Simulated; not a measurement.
`[CH3][Al]([OH])[Se][GaH2]` + H₂ → `[GaH2][SeH]` + `[CH3][AlH][OH]` at 700 K and 1 bar (hydrogenolysis of the Se–Al bond).

Gas-phase electronic energies from the program, PBE0-D4/def2-TZVP geometries. CCSD(T)/CBS is the MP2 limit (def2-TZVPP, def2-QZVPP) plus CCSD(T) − MP2 in def2-TZVPP, frozen cores. This one scheme is used for every species. For Ga, Se outer-core shells are correlated without core-valence functions, which leaves a few kJ/mol of doubt a bond. Scalar relativity is left out up to krypton. Each species was taken in one conformer, which may not be the lowest. Close contacts that the SMILES don't draw, and that count in the energies: Ga···O 2.10 Å in `[CH3][Al]([OH])[Se][GaH2]`.

```json
{"species": "`[CH3][Al]([OH])[Se][GaH2]`", "CCSD(T)/CBS energy (Eh)": "-4683.65820", "H − E (kJ/mol)": "268.2", "S (J/(mol·K))": "552.7"}
{"species": "H₂", "CCSD(T)/CBS energy (Eh)": "-1.17544", "H − E (kJ/mol)": "46.8", "S (J/(mol·K))": "155.3"}
{"species": "`[GaH2][SeH]`", "CCSD(T)/CBS energy (Eh)": "-4326.46797", "H − E (kJ/mol)": "101.2", "S (J/(mol·K))": "355.1"}
{"species": "`[CH3][AlH][OH]`", "CCSD(T)/CBS energy (Eh)": "-358.31021", "H − E (kJ/mol)": "207.1", "S (J/(mol·K))": "395.2"}
```

H − E and S are ideal-gas, rigid-rotor, harmonic terms from PBE0-D4/def2-TZVP, for one conformer and one mirror image of each species. For small species the MP2-based limit differs from directly extrapolated CCSD(T) by up to some mEh (0.8 for H₂); such offsets cancel only in part. 1 Eh = 2625.50 kJ/mol, R = 8.31446 J/(mol·K).

Q: By hand: ΔE, ΔH, ΔS and ΔG.

A: ΔE = (-4326.46797) + (-358.31021) − (-4683.65820) − (-1.17544) = 0.05546 Eh = 145.6 kJ/mol. Δ(H − E) = 101.2 + 207.1 − 268.2 − 46.8 = -6.7, so ΔH = 138.9 kJ/mol. ΔS = 355.1 + 395.2 − 552.7 − 155.3 = 42.3 J/(mol·K). ΔG = 138.9 − 700 × (42.3)/1000 = 109.3 kJ/mol.

Q: By hand: the equilibrium constant, and the temperature at which ΔG would vanish if ΔH and ΔS stayed fixed.

A: log₁₀ K = −ΔG/(RT ln 10) = -8.2. ΔG = 0 at ΔH/ΔS = 3284 K, far beyond where these terms or the molecules hold.

ΔH outweighs TΔS. A doubt of 5 kJ/mol in ΔE shifts log₁₀ K by 0.4 here. Other conformers and mirror images would add mixing entropy, several J/(mol·K) or more a flexible species. Modes under 60 cm⁻¹, often nearly free rotors, make the harmonic entropy too high. These are equilibria of isolated gas molecules and say nothing of rates. Largest T1 diagnostic: 0.012 (customary marks: 0.02 for closed shells, 0.045 for open ones).

Wall times of runs on species here (2 to 11 atoms): CCSD(T)/def2-QZVPP single point, 0.15 s on 2 threads; MP2/def2-QZVPP single point (3 runs), 9 to 18 s each on 2 threads, plus one NVIDIA H100 GPU for one of the runs; PBE0-D4/def2-TZVP relaxation (4 runs), 0.15 to 46 s each on 2 threads, plus one NVIDIA H100 GPU for one of the runs; PBE0-D4/def2-TZVP vibrational analysis (4 runs), 0.15 s to 3.2 min each on 2 threads, plus one NVIDIA H100 GPU for one of the runs. The processor was AMD EPYC 7R13 (where recorded). Some hosts and some GPUs were shared, so the times are rough. The program was a development build.
